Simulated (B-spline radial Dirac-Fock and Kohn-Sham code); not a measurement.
# Es³⁺: L2-M23M23 lines in intermediate coupling

System: the Es³⁺ ion, configuration [Rn] 5f10, inside a Watson sphere of charge -3 and radius 1.6 Å (a model of the Madelung potential; inside it an electron's potential energy is raised by 27.0 eV).

Method: Dirac-Fock ΔSCF + Breit + QED. Computed with a radial B-spline solver. The two-hole levels come from diagonalising the Coulomb interaction among the jj configurations; intensities are independent-particle Coulomb rates. Kinetic energies are from the vacuum level. Electron correlation is not included. Open outer shells are spectators and are not coupled to the holes.

```tsv
kinetic energy (eV)	J	leading jj holes (weight)	leading LS term (weight)	intensity (%)
12600.1	0	M2M2 (1.00)	³P0 (0.66)	30.1
13913.9	2	M2M3 (1.00)	¹D2 (0.67)	47.1
13927.2	1	M2M3 (1.00)	³P1 (1.00)	21.8
15198.9	0	M3M3 (1.00)	¹S0 (0.66)	0.5
15225.9	2	M3M3 (1.00)	³P2 (0.67)	0.4
```

The strongest line, by its leading LS label ¹D2, lies at 13913.9 eV. The mean weight of the leading component is 1.00 in jj and 0.73 in LS coupling, so jj labels describe these levels better.
